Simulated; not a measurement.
Geometry optimisation, DFT PBEsol, scalar-relativistic, plane waves, PAW.

input.yaml

```yaml
crystal:
  lattice:
    - [5.048742, 0.0, 0.0]
    - [2.524371, 4.372339, 0.0]
    - [0.0, 0.0, 14.676426]
  atoms:
    - { symbol: H, position: [0.16666668, 0.16666667, 0.06813648] }
    - { symbol: H, position: [0.66666673, 0.16666667, 0.06813648] }
    - { symbol: H, position: [0.16666669, 0.6666667, 0.06813648] }
    - { symbol: H, position: [0.66666673, 0.6666667, 0.06813648] }
    - { symbol: C, position: [0.16666668, 0.16666667, 0.14308661] }
    - { symbol: C, position: [0.66666673, 0.16666667, 0.14308661] }
    - { symbol: C, position: [0.16666669, 0.6666667, 0.14308661] }
    - { symbol: C, position: [0.66666673, 0.6666667, 0.14308661] }
    - { symbol: C, position: [-0.16666667, 0.33333335, 0.17819632] }
    - { symbol: C, position: [0.33333337, 0.33333335, 0.17819632] }
    - { symbol: C, position: [-0.16666666, 0.83333337, 0.17819632] }
    - { symbol: C, position: [0.33333338, 0.83333337, 0.17819632] }
    - { symbol: C, position: [-0.16666667, 0.33333335, 0.28352546] }
    - { symbol: C, position: [0.33333337, 0.33333335, 0.28352546] }
    - { symbol: C, position: [-0.16666666, 0.83333337, 0.28352546] }
    - { symbol: C, position: [0.33333338, 0.83333337, 0.28352546] }
    - { symbol: C, position: [0.0, 0.0, 0.31863518] }
    - { symbol: C, position: [0.50000004, 0.0, 0.31863518] }
    - { symbol: C, position: [1.0e-08, 0.50000002, 0.31863518] }
    - { symbol: C, position: [0.50000005, 0.50000002, 0.31863518] }
    - { symbol: Cl, position: [0.66666673, 0.41666668, 0.4324231] }
    - { symbol: Cl, position: [1.27777789, 0.27777779, 0.40584987] }
basis:
  ecutwfc: 420.0
kpoints:
  mp_grid: { grid: [3, 3, 1] }
hamiltonian:
  xc: pbesol
  pseudopotentials: { kind: paw, paw: { folder: soft_1 } }
scf:
  occupations: { method: fermi_dirac, width: 0.05 }
  lower_state_search: "off"
relax:
  f_tol: 0.03
  max_steps: 60
  adjacent_minimum: "off"
  constraints: [{ sites: [0, 1, 2, 3, 4, 5, 6, 7, 8, 9, 10, 11] }]
output:
  write_density: true
  write_potential: true
  elf: true
  volumetric_format: npy
```

Command:

```bash
$ dft run input.yaml --threads 1 --pin off --max-ram 3072MiB --backend cpu --events-out ev --progress --plain --runs-dir out
```

Problem. Where does it end, and by what steps?

Solution. The run converged. Limits of this set-up: coarse k mesh, thin slab, slab without dipole correction, no dispersion correction for a molecule that may bind weakly, PAW files made for another functional. After 11 steps the energy has fallen by 5.730 eV; Cl22 moved furthest, 1.02 Å. The start is strongly strained (largest force component 9 eV/Å), so its close contacts needn't be bonds. Parted: C14–Cl22 (1.86 → 2.60 Å), C18–Cl22 (1.81 → 2.77 Å).

| step | energy less start (eV) | largest force component (eV/Å) | accepted |
| --- | --- | --- | --- |
| 0 | 0.0000 | 8.866 | yes |
| 1 | -2.7460 | 5.821 | yes |
| 2 | -4.2030 | 2.643 | yes |
| 3 | -4.8078 | 1.292 | yes |
| 4 | -5.2454 | 0.747 | yes |
| 5 | -5.5141 | 0.857 | yes |
| 6 | -5.6939 | 0.400 | yes |
| 7 | -5.7179 | 0.298 | yes |
| 8 | -5.7074 | 0.744 | no |
| 9 | -5.7301 | 0.054 | yes |
| 10 | -5.7302 | 0.060 | yes |
| 11 | -5.7304 | 0.008 | yes |

```xyz
22
Lattice="5.0487 0.0000 0.0000 2.5244 4.3723 0.0000 0.0000 0.0000 14.6764" Properties=species:S:1:pos:R:3
H 1.262 0.729 1.000
H 3.787 0.729 1.000
H 2.524 2.915 1.000
H 5.049 2.915 1.000
C 1.262 0.729 2.100
C 3.787 0.729 2.100
C 2.524 2.915 2.100
C 5.049 2.915 2.100
C 0.000 1.457 2.615
C 2.524 1.457 2.615
C 1.262 3.644 2.615
C 3.787 3.644 2.615
C -0.010 1.420 4.175
C 2.534 1.420 4.175
C 1.262 3.614 4.299
C 3.786 3.642 4.168
C -0.002 -0.034 4.545
C 2.526 -0.034 4.545
C 1.262 2.096 4.694
C 3.786 2.193 4.665
Cl 3.786 2.528 6.437
Cl 6.311 1.545 6.437
```

Whether the end is a true minimum wasn't checked by a vibrational analysis.

Run time: 3.5 min on 1 thread of Arm Neoverse N1, with other jobs on the host, peak memory 0.49 GiB.
